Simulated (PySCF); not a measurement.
**Finite-field polarisability of P⁻ (phosphorus, charge -1)**

[Ne] 3s2 3p4, high-spin 3P determinant. Computed with PySCF 2.14 in aug-cc-pV(T+d)Z (6s5p4d2f, 55 functions), with the non-relativistic Hamiltonian (point nucleus). Frozen: [Ne]. Energy changes in a uniform field (μhartree):

```
axis  F (au)        HF       MP2      CCSD   CCSD(T)
   x   0.002  -102.679  -109.178  -109.410  -111.407
   x   0.004  -410.951  -436.978  -437.928  -445.929
   y  0.0015   -97.205  -103.768  -104.834  -107.546
   y   0.003  -389.448  -414.967  -419.696  -430.430
```

By symmetry the remaining axis equals x.

Q: Derive α along x at CCSD(T) from the two fields.

A: With ΔE = −αF²/2 − γF⁴/24, α = −(16 ΔE(F) − ΔE(2F))/(6F²) = 55.69 bohr³.

Q: And the mean polarisability at each level?

A: The components xx, yy, zz at CCSD(T) are 55.69, 95.58, 55.69, the third axis being equal by symmetry to one of the two computed. Means: HF 63.01, MP2 67.13, CCSD 67.51, CCSD(T) 68.99 bohr³.

The polarisability of an anion needs two sets of diffuse s and p functions; this basis lacks them, so these values show the method and not the converged property.
